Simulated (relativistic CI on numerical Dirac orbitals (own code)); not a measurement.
Computed by Dirac-Coulomb-Breit CI, orbitals from a KLI potential per configuration, a model potential for QED, unscaled Slater integrals (own radial code, finite nucleus).

Configuration list (outside the closed core [Ar] 3d10): 4s2.4p6.4d, 4s2.4p6.4f, 4s2.4p5.4d2, 4s2.4p5.4d.4f, 4s.4p6.4d2, 4s.4p6.4d.4f, 4s2.4p6.5s, 4s2.4p6.5p, 4s2.4p6.5d, 4s2.4p5.4d.5s, 4p6.4d2.4f, 4s2.4p6.5f, 4s.4p6.4f.5s, 4s2.4p5.4d.5p, 4s2.4p6.5g, 4s2.4p5.4d.5d, 4s.4p6.4d.5s, 4p6.4d3, 4p5.4d4, 4p5.4d3.4f, 4p6.4d.4f2, 4p6.4f3, 4p5.4d2.4f2, 4p5.4d.4f3, 4p6.4f2.5s, 4s.4p6.4f2, 4s.4p5.4f3, 4s.4p6.4f.5p, 4s.4p5.4f2.5p, 4p6.4f2.5p. Double excitations out of closed p, d and f shells are left out; levels of such configurations are missing from the list, as are those of other unlisted configurations, and high levels can miss mixing partners. These lack a partner that the ground configuration has and come out too high: 4s2.4p5.4d.5s, 4s2.4p5.4d.5p, 4s2.4p5.4d.5d, 4s2.4p6.5d, 4s2.4p6.5f.

At this charge energies of transitions that change n are usually good to better than 1 %, and those within a shell (Δn = 0) to a few per cent.

Outline of the computed level scheme of Md LXV. Lowest level of each configuration: 4s2.4p6.4d 2D_3/2 at 0.000 eV; 4s2.4p5.4d2 4D°_3/2 at 255.582 eV; 4s2.4p6.4f 2F°_5/2 at 429.025 eV; 4s2.4p5.4d.4f 4G_5/2 at 646.083 eV.

Some strong electric-dipole decays among the lowest 45 levels: 4s2.4p6.4f 2F°_5/2 → 4s2.4p6.4d 2D_3/2 (5.3e+12 s⁻¹); 4s2.4p5.4d2 2D°_5/2 → 4s2.4p6.4d 2D_5/2 (4.4e+12 s⁻¹); 4s2.4p5.4d2 2P°_1/2 → 4s2.4p6.4d 2D_3/2 (3.8e+12 s⁻¹); 4s2.4p5.4d2 2P°_3/2 → 4s2.4p6.4d 2D_5/2 (3.3e+12 s⁻¹); 4s2.4p5.4d2 2D°_3/2 → 4s2.4p6.4d 2D_3/2 (3.1e+12 s⁻¹); 4s2.4p5.4d2 2F°_7/2 → 4s2.4p6.4d 2D_5/2 (2.4e+12 s⁻¹); 4s2.4p5.4d.4f 2H_9/2 → 4s2.4p5.4d2 2G°_7/2 (2.4e+12 s⁻¹); 4s2.4p5.4d.4f 4G_7/2 → 4s2.4p5.4d2 4F°_5/2 (1.9e+12 s⁻¹).

LS names give the leading component of a level, which can be under half, so a name can repeat, a term be missing and a line seem to break the LS rules.

Run time: the run behind this took 11 s (wall time) on one thread of Intel Xeon 6975P-C (Granite Rapids). The host was shared with other jobs, which can slow a run.
